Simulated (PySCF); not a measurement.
C4H16Al2N2, quintet, at a GFN2-xTB geometry of the parent state (such geometries of metal compounds can be far from the true shape) (a higher spin typed on purpose: for a closed-shell molecule this is an excited state) (in this run its highest filled SCF level lies above zero, so its values depend strongly on the basis, on diffuse functions most of all); CAMB3LYP/STO-3G (PySCF).

The PySCF input:
```python
from pyscf import gto, scf, dft

mol = gto.Mole()
mol.atom = '''
    Al    1.23554442    0.02487007   -0.44331905
    Al   -1.22773667   -0.12915149    0.44688127
    N    -0.11116846    1.48478174   -0.05071977
    C    -1.26465958    2.30434760    0.32879150
    C     0.90950603    2.43913357   -0.49082763
    H    -1.01007881    2.99048752    1.14363095
    H    -1.62546985    2.89358035   -0.52108011
    H    -2.08919934    1.66389262    0.67065507
    H     0.55984631    3.02288160   -1.34904614
    H     1.17433981    3.13177650    0.31525542
    H     1.82185954    1.90673576   -0.79262685
    H     2.41612440    0.13418615    0.56988475
    H     1.49748830   -0.03174414   -1.98055384
    N     0.11129554   -1.48647904    0.05077775
    C     0.58111339   -2.22129161    1.21613869
    C    -0.23807591   -2.36036559   -1.05963043
    H    -0.18851339   -2.90321232    1.59461903
    H     1.48178739   -2.80100414    0.98525960
    H     0.82256544   -1.49644135    1.99950535
    H     0.62632964   -2.94432361   -1.39486866
    H    -1.04366848   -3.05057418   -0.78537115
    H    -0.58067066   -1.73433958   -1.88914268
    H    -1.48615328   -0.11964800    1.98572536
    H    -2.40628089   -0.26565743   -0.56539372
'''
mol.basis = 'sto-3g'
mol.spin = 4
mol.verbose = 4
mol.build()

mf = dft.UKS(mol)
mf.xc = 'camb3lyp'
mf.kernel()
```

The log (banner, timings and long lists left out):

```
PySCF version 2.14.0

[INPUT] verbose = 4
[INPUT] num. atoms = 24
[INPUT] num. electrons = 80
[INPUT] charge = 0
[INPUT] spin (= nelec alpha-beta = 2S) = 4
[INPUT] symmetry False subgroup None
[INPUT] Mole.unit = angstrom
[INPUT] Symbol           X                Y                Z      unit          X                Y                Z       unit  Magmom
[...]
nuclear repulsion = 582.098633440602
number of shells = 44
number of NR pGTOs = 192
number of NR cGTOs = 64
basis = sto-3g
ecp = {}

******** <class 'pyscf.dft.uks.UKS'> ********
method = UKS
initial guess = minao
damping factor = 0
level_shift factor = 0
DIIS = <class 'pyscf.scf.diis.CDIIS'>
diis_start_cycle = 1
diis_space = 8
diis_damp = 0
SCF conv_tol = 1e-09
SCF conv_tol_grad = None
SCF max_cycles = 50
direct_scf = True
direct_scf_tol = 1e-13
number electrons alpha = 42  beta = 38
XC library pyscf.dft.libxc version 7.1.2
    S. Lehtola, C. Steigemann, M. J. T. Oliveira, and M. A. L. Marques,  SoftwareX 7, 1–5 (2018)
XC functionals = camb3lyp
    T. Yanai, D. P. Tew, and N. C. Handy,  Chem. Phys. Lett. 393, 51 (2004)
radial grids:
    Treutler-Ahlrichs [JCP 102, 346 (1995); DOI:10.1063/1.469408] (M4) radial grids

becke partition: Becke, JCP 88, 2547 (1988); DOI:10.1063/1.454033
pruning grids: <function nwchem_prune>
grids dens level: 3
symmetrized grids: False
atomic radii adjust function: <function treutler_atomic_radii_adjust>
small_rho_cutoff = 0
Set gradient conv threshold to 3.16228e-05
tot grids = 279568
init E= -747.846220926169

cycle= 1 E= -746.369679304779  delta_E= 1.48  |g|= 0.282  |ddm|= 4.75

cycle= 2 E= -746.441780372756  delta_E= -0.0721  |g|= 0.19  |ddm|= 0.903

cycle= 3 E= -746.46539797407  delta_E= -0.0236  |g|= 0.0368  |ddm|= 0.428

cycle= 4 E= -746.467679125222  delta_E= -0.00228  |g|= 0.0115  |ddm|= 0.134

cycle= 5 E= -746.468050083893  delta_E= -0.000371  |g|= 0.00724  |ddm|= 0.0993

cycle= 6 E= -746.468141084926  delta_E= -9.1e-05  |g|= 0.00266  |ddm|= 0.0352

cycle= 7 E= -746.468170267629  delta_E= -2.92e-05  |g|= 0.00192  |ddm|= 0.0312

cycle= 8 E= -746.468180238996  delta_E= -9.97e-06  |g|= 0.00058  |ddm|= 0.019

cycle= 9 E= -746.468181589395  delta_E= -1.35e-06  |g|= 0.000201  |ddm|= 0.00788

cycle= 10 E= -746.468181777261  delta_E= -1.88e-07  |g|= 0.000118  |ddm|= 0.0021

cycle= 11 E= -746.468181882287  delta_E= -1.05e-07  |g|= 7.13e-05  |ddm|= 0.00169

cycle= 12 E= -746.468181937843  delta_E= -5.56e-08  |g|= 4.27e-05  |ddm|= 0.00142

cycle= 13 E= -746.468181959618  delta_E= -2.18e-08  |g|= 2.17e-05  |ddm|= 0.00103

cycle= 14 E= -746.468181965505  delta_E= -5.89e-09  |g|= 1.41e-05  |ddm|= 0.000442

cycle= 15 E= -746.46818196754  delta_E= -2.04e-09  |g|= 1.06e-05  |ddm|= 0.000156

cycle= 16 E= -746.468181969448  delta_E= -1.91e-09  |g|= 7.13e-06  |ddm|= 0.000223

cycle= 17 E= -746.468181970084  delta_E= -6.36e-10  |g|= 4.62e-06  |ddm|= 0.000132

Extra cycle  E= -746.468181970162  delta_E= -7.75e-11  |g|= 3.77e-06  |ddm|= 2.77e-05
converged SCF energy = -746.468181970162  <S^2> = 6.0094921  2S+1 = 5.0037954
```
